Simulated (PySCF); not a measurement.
Lewis adducts of B(Cl)3. All species are isolated molecules in the gas phase. One relaxed conformer stands for each flexible species; it need not be the lowest. Strings in code marks are SMILES.

Level of theory: PySCF 2.14.0 with B3LYP-D3(BJ)/def2-TZVP // B3LYP-D3(BJ)/def2-SVP. All candidates: neutral, multiplicity 1. B3LYP has the VWN-RPA correlation part, as in Gaussian. Delta-SCF ions had no search for a lower state. Excitations are Tamm–Dancoff values on a coarser integration grid. The basis has no diffuse functions, so Rydberg states are missing or too high.

- T1 excitation (TDA): 4.75 eV
- S1 excitation (TDA): 4.82 eV
- vertical ionisation energy (Delta-SCF): 9.59 eV

**Question.** Identify which member has these values.
(A) [B(Cl)3(N(CH3)3)]
(B) [B(Cl)3(NH3)]
(C) [B(Cl)3(CH3CN)]
(D) [B(Cl)3(O(CH3)2)]

**Answer.** C, [B(Cl)3(CH3CN)]. The others give [B(Cl)3(O(CH3)2)]: 7.21 eV, 7.26 eV, 9.96 eV; [B(Cl)3(NH3)]: 6.22 eV, 6.24 eV, 10.04 eV; [B(Cl)3(N(CH3)3)]: 7.09 eV, 7.12 eV, 9.70 eV
